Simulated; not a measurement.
Values are calculated unless marked as measured or tabulated.
Tm33+, 36 electrons, occupied as [Kr].

Code: a radial shooting solver on a logarithmic mesh with Libxc functionals. Model: Dirac Kohn-Sham, OLYP, spin-unpolarised, spherical densities, finite nucleus; Fermi nuclear charge, rms radius 5.2256 fm.

Energy parts (hartree):
| part | energy |
|---|---|
| total | -12990.2595 |
| kinetic | 14447.8284 |
| electron-nucleus | -30335.2671 |
| Hartree | 3136.8256 |
| exchange-correlation | -239.6464 |

Orbitals (lengths in bohr, moments of r in powers of bohr):
orbital  occ.  eigenvalue (hartree)      <r>       <r^4>  <1/r>      <r^2>  small-component weight
1s1/2       2             -2224.020  0.02002   8.089e-07  79.05  0.0005488                6.68e-02
2s1/2       2             -415.6889  0.08425   0.0001239  19.07   0.008445                1.50e-02
2p1/2       2             -398.6259  0.07004  0.00007558  19.03   0.006080                1.50e-02
2p3/2       4             -362.5889  0.07740   0.0001041  16.43   0.007290                1.38e-02
3s1/2       2             -129.4999   0.2181    0.004448  7.066    0.05446                4.96e-03
3p1/2       2             -122.0918   0.2077    0.003947  6.983    0.05015                4.90e-03
3p3/2       4             -114.2743   0.2209    0.004957  6.319    0.05650                4.55e-03
3d3/2       4             -101.8344   0.1938    0.003372  6.202    0.04395                4.42e-03
3d5/2       6             -100.1081   0.1978    0.003614  6.041    0.04568                4.33e-03
4s1/2       2             -57.76784   0.4485     0.07103  3.313     0.2261                2.02e-03
4p1/2       2             -54.64987   0.4470     0.07225  3.242     0.2261                1.97e-03
4p3/2       4             -52.28617   0.4668     0.08543  3.026     0.2464                1.87e-03

The highest occupied level is 4p3/2 at -1422.8 eV. Summed over all electrons, <r^2> = 2.834 bohr^2, which gives a Langevin (diamagnetic) susceptibility term of -2.24 x 10^-6 cm^3/mol.

Timing: the calculation behind this took 0.09 s on one thread of AMD EPYC 7R43. The host was shared with other jobs.
